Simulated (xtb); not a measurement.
Relaxation of C2H9NSi (intended: SMILES CNC[SiH3]; positions of N2 and C3 exchanged). Method: GFN2-xTB in xtb 6.7.1.

```bash
xtb start.xyz --gfn 2 --chrg 0 --uhf 0 --ohess vtight --cycles 600 --iterations 500
```

```xyz
13

C     -1.105341     1.316822    -0.323732
N      0.997992     0.165521     0.082337
C      0.122082     0.786158    -0.922123
Si     0.433348    -1.563119     0.578845
H     -1.705562     1.821510    -1.109542
H     -0.863859     2.069456     0.457213
H     -1.721002     0.503236     0.115134
H     -0.134390     0.081285    -1.652529
H      2.015578     0.069812    -0.349955
H      1.083514     0.804031     0.988377
H      1.435832    -2.159435     1.473737
H      0.296057    -2.399534    -0.622575
H     -0.854250    -1.495743     1.284813
```

Output:

```
   -------------------------------------------------
          |                Calculation Setup                |
           -------------------------------------------------

          program call               : xtb start.xyz --gfn 2 --chrg 0 --uhf 0 --ohess vtight --cycles 600 --iterations 500
          coordinate file            : start.xyz


           -------------------------------------------------
          |                 G F N 2 - x T B                 |
           -------------------------------------------------

        Reference                      10.1021/acs.jctc.8b01176
      * Hamiltonian:
        H0-scaling (s, p, d)           1.850000    2.230000    2.230000
        zeta-weighting                 0.500000
      * Dispersion:
        s8                             2.700000
        a1                             0.520000
        a2                             5.000000
        s9                             5.000000
      * Repulsion:
        kExp                           1.500000    1.000000
        rExp                           1.000000
      * Coulomb:
        alpha                          2.000000
        third order                    shell-resolved
        anisotropic                    true
        a3                             3.000000
        a5                             4.000000
        cn-shift                       1.200000
        cn-exp                         4.000000
        max-rad                        5.000000


          ...................................................
          :                      SETUP                      :
          :.................................................:
          :  # basis functions                  31          :
          :  # atomic orbitals                  30          :
          :  # shells                           18          :
          :  # electrons                        26          :
          :  max. iterations                   500          :
          :  Hamiltonian                  GFN2-xTB          :
          :  restarted?                      false          :
          :  GBSA solvation                  false          :
          :  PC potential                    false          :
          :  electronic temp.          300.0000000     K    :
          :  accuracy                    1.0000000          :
          :  -> integral cutoff          0.2500000E+02      :
          :  -> integral neglect         0.1000000E-07      :
          :  -> SCF convergence          0.1000000E-05 Eh   :
          :  -> wf. convergence          0.1000000E-03 e    :
          :  Broyden damping             0.4000000          :
          :  net charge                          0          :
          :  unpaired electrons                  0          :
          ...................................................

 iter      E             dE          RMSdq      gap      omega  full diag
   1    -13.3690991 -0.133691E+02  0.536E+00    3.61       0.0  T
   2    -13.3185299  0.505692E-01  0.447E+00    0.60       1.0  T
   3    -13.4851421 -0.166612E+00  0.448E+00    2.97       1.0  T
   4    -13.5010684 -0.159263E-01  0.367E+00    2.64       1.0  T
   5    -13.5304508 -0.293824E-01  0.174E+00    1.70       1.0  T
   6    -13.5393622 -0.891143E-02  0.556E-01    1.26       1.0  T
   7    -13.5403558 -0.993630E-03  0.161E-01    1.17       1.0  T
   8    -13.5403956 -0.398249E-04  0.530E-02    1.15       1.0  T
   9    -13.5404062 -0.105508E-04  0.149E-02    1.15       1.9  T
  10    -13.5404063 -0.131333E-06  0.662E-03    1.15       4.2  T
  11    -13.5404064 -0.412652E-07  0.252E-03    1.15      11.0  T
  12    -13.5404064 -0.996383E-08  0.644E-04    1.15      43.1  T
  13    -13.5404064 -0.201980E-08  0.251E-04    1.15     110.7  T

   *** convergence criteria satisfied after 13 iterations ***

         #    Occupation            Energy/Eh            Energy/eV
      -------------------------------------------------------------
         1        2.0000           -0.7414920             -20.1770
       ...           ...                  ...                  ...
         7        2.0000           -0.4649639             -12.6523
         8        2.0000           -0.4478522             -12.1867
         9        2.0000           -0.4416390             -12.0176
        10        2.0000           -0.4347775             -11.8309
        11        2.0000           -0.4225003             -11.4968
        12        2.0000           -0.3918573             -10.6630
        13        2.0000           -0.2515494              -6.8450 (HOMO)
        14                         -0.2093853              -5.6977 (LUMO)
        15                         -0.1906803              -5.1887
        16                         -0.1834887              -4.9930
        17                         -0.0927631              -2.5242
        18                         -0.0837647              -2.2794
       ...                                ...                  ...
[...]
Writing topology from bond orders to xtbtopo.mol

molecular dipole:
                 x           y           z       tot (Debye)
 q only:        1.023      -0.978       0.836
   full:        0.904      -0.971       1.116       4.407
molecular quadrupole (traceless):
                xx          xy          yy          xz          yz          zz
 q only:        2.059       1.073       0.497      -0.197       0.701      -2.556
  q+dip:        5.257       0.424      -2.262       0.387       4.676      -2.995
   full:        4.500       0.684      -1.059       0.660       3.763      -3.440

           -------------------------------------------------
          |                Geometry Summary                 |
           -------------------------------------------------

      molecular mass/u    :       75.1851405
   center of mass at/Å    :        0.1759030      -0.2622710       0.0210714
  moments of inertia/u·Å² :        0.4304277E+02   0.1641428E+03   0.1816401E+03
rotational constants/cm⁻¹ :        0.3916484E+00   0.1027010E+00   0.9280788E-01

 * 9 selected distances

     #   Z          #   Z                                           value/Å
     2   7 N        4  14 Si                                      1.8488320 (max)
     1   6 C        5   1 H                                       1.0877044
     1   6 C        6   1 H                                       1.0948459
     1   6 C        7   1 H                                       1.1088137
     2   7 N        9   1 H                                       1.0181688 (min)
     2   7 N       10   1 H                                       1.0196285
     4  14 Si      11   1 H                                       1.4634419
     4  14 Si      12   1 H                                       1.4572525
     4  14 Si      13   1 H                                       1.4517686

 * 4 distinct bonds (by element types)

   Z      Z             #   av. dist./Å        max./Å        min./Å
   1 H    6 C           3     1.0971213     1.1088137     1.0877044
   1 H    7 N           2     1.0188986     1.0196285     1.0181688
   1 H   14 Si          3     1.4574877     1.4634419     1.4517686
   7 N   14 Si          1     1.8488320     1.8488320     1.8488320

           -------------------------------------------------
          |               Frequency Printout                |
           -------------------------------------------------
 projected vibrational frequencies (cm⁻¹)
eigval :       -0.00    -0.00     0.00     0.00     0.00     0.00
eigval :      102.94   121.29   180.86   243.92   365.70   494.26
eigval :      536.08   566.38   642.90   701.79   722.96   781.30
eigval :      792.08   898.10   975.87   995.39  1058.42  1126.78
eigval :     1179.14  1310.75  1409.71  1482.51  1501.43  1516.64
eigval :     2261.68  2326.60  2368.93  2721.08  2781.03  2937.37
eigval :     3036.01  3312.34  3332.33
 reduced masses (amu)
   1: 12.05   2: 20.92   3: 10.79   4: 16.98   5: 15.15   6: 14.82   7:  8.45   8:  2.46
   9: 14.45  10:  3.50  11:  6.94  12:  9.36  13:  2.05  14:  9.58  15:  7.31  16:  5.89
  17:  6.08  18:  2.76  19:  2.76  20:  2.63  21:  2.38  22:  6.98  23:  5.05  24:  4.63
  25:  4.87  26:  2.73  27:  2.97  28:  1.94  29:  1.56  30:  1.61  31:  1.89  32:  1.67
  33:  1.94  34:  1.67  35:  1.77  36:  1.66  37:  1.69  38:  1.80  39:  1.81
 IR intensities (km·mol⁻¹)
   1:  2.60   2:  1.77   3:  1.65   4:  3.54   5:  1.80   6:  1.25   7: 10.21   8:  0.77
   9:  2.91  10:  3.89  11: 29.81  12: 40.39  13: 12.81  14: 47.15  15:120.37  16:144.26
  17: 66.00  18:209.55  19:235.36  20: 23.98  21: 19.54  22: 12.51  23:178.59  24:  6.72
  25: 12.64  26: 26.41  27: 12.40  28: 41.71  29:  2.56  30: 11.06  31:282.09  32:185.93
Molecule has no symmetry elements
It seems to be the C1 point group
  33:188.28  34:184.85  35:238.53  36:102.81  37: 36.46  38:  4.47  39:  4.99
 Raman intensities (Ä⁴*amu⁻¹)
   1:  0.00   2:  0.00   3:  0.00   4:  0.00   5:  0.00   6:  0.00   7:  0.00   8:  0.00
   9:  0.00  10:  0.00  11:  0.00  12:  0.00  13:  0.00  14:  0.00  15:  0.00  16:  0.00
  17:  0.00  18:  0.00  19:  0.00  20:  0.00  21:  0.00  22:  0.00  23:  0.00  24:  0.00
  25:  0.00  26:  0.00  27:  0.00  28:  0.00  29:  0.00  30:  0.00  31:  0.00  32:  0.00
  33:  0.00  34:  0.00  35:  0.00  36:  0.00  37:  0.00  38:  0.00  39:  0.00
 output can be read by thermo (or use thermo option).
 writing <g98.out> molden fake output.
 recommended (thermochemical) frequency scaling factor: 1.0
           -------------------------------------------------
          |             Thermodynamic Functions             |
           -------------------------------------------------

c1  symmetry found (for desy threshold:  0.10E+00) used in thermo

          ...................................................
          :                      SETUP                      :
          :.................................................:
          :  # frequencies                          33      :
          :  # imaginary freq.                       0      :
          :  linear?                             false      :
          :  only rotor calc.                    false      :
          :  symmetry                               c1      :
          :  rotational number                       1      :
          :  scaling factor                  1.0000000      :
          :  rotor cutoff                   50.0000000 cm⁻¹ :
          :  imag. cutoff                  -20.0000000 cm⁻¹ :
          :.................................................:

    mode    ω/cm⁻¹     T·S(HO)/kcal·mol⁻¹    T·S(FR)/kcal·mol⁻¹   T·S(vib)
   ------------------------------------------------------------------------
       1    102.94    -1.01307 ( 94.73%)    -0.84225 (  5.27%)    -1.00407
       2    121.29    -0.91820 ( 97.19%)    -0.79371 (  2.81%)    -0.91470
       3    180.86    -0.69155 ( 99.42%)    -0.67545 (  0.58%)    -0.69146
       4    243.92    -0.52895 ( 99.82%)    -0.58691 (  0.18%)    -0.52906
   ------------------------------------------------------------------------

   temp. (K)  partition function   enthalpy   heat capacity  entropy
                                   cal/mol     cal/K/mol   cal/K/mol   J/K/mol
 298.15  VIB   27.0                 2644.766     18.980     15.382
         ROT  0.865E+05              888.752      2.981     25.573
         INT  0.234E+07             3533.519     21.961     40.954
         TR   0.631E+27             1481.254      4.968     38.850
         TOT                        5014.7726    26.9288    79.8045   333.9021

       T/K    H(0)-H(T)+PV         H(T)/Eh          T*S/Eh         G(T)/Eh
   ------------------------------------------------------------------------
    298.15    0.799155E-02    0.110018E+00    0.379177E-01    0.721006E-01
   ------------------------------------------------------------------------

         :::::::::::::::::::::::::::::::::::::::::::::::::::::
         ::                  THERMODYNAMIC                  ::
         :::::::::::::::::::::::::::::::::::::::::::::::::::::
         :: total free energy         -13.345571806226 Eh   ::
         ::.................................................::
         :: total energy              -13.417672406533 Eh   ::
         :: zero point energy           0.102026747543 Eh   ::
         :: G(RRHO) w/o ZPVE           -0.029926147236 Eh   ::
         :: G(RRHO) contrib.            0.072100600307 Eh   ::
         :::::::::::::::::::::::::::::::::::::::::::::::::::::

optimized geometry written to: xtbopt.xyz


           -------------------------------------------------
          | TOTAL ENERGY              -13.417672406533 Eh   |
          | TOTAL ENTHALPY            -13.307654110225 Eh   |
          | TOTAL FREE ENERGY         -13.345571806226 Eh   |
          | GRADIENT NORM               0.000023485181 Eh/α |
          | HOMO-LUMO GAP               1.379832442907 eV   |
           -------------------------------------------------
```

Outcome: it keeps the bonding that the shown geometry already has, which is not the intended one; minimum. Another start of this set ends 78.4 kcal/mol lower at this level (CCN[SiH3]; C1). Bonds are judged by distance (1.2 times the sum of covalent radii, 1.32 for bridging hydrogen, 1.5 where pieces are held stiffly; atoms across a flat four-ring of two O, N, S or halogen bridges, and doubly bridged s-block atoms, are not joined).
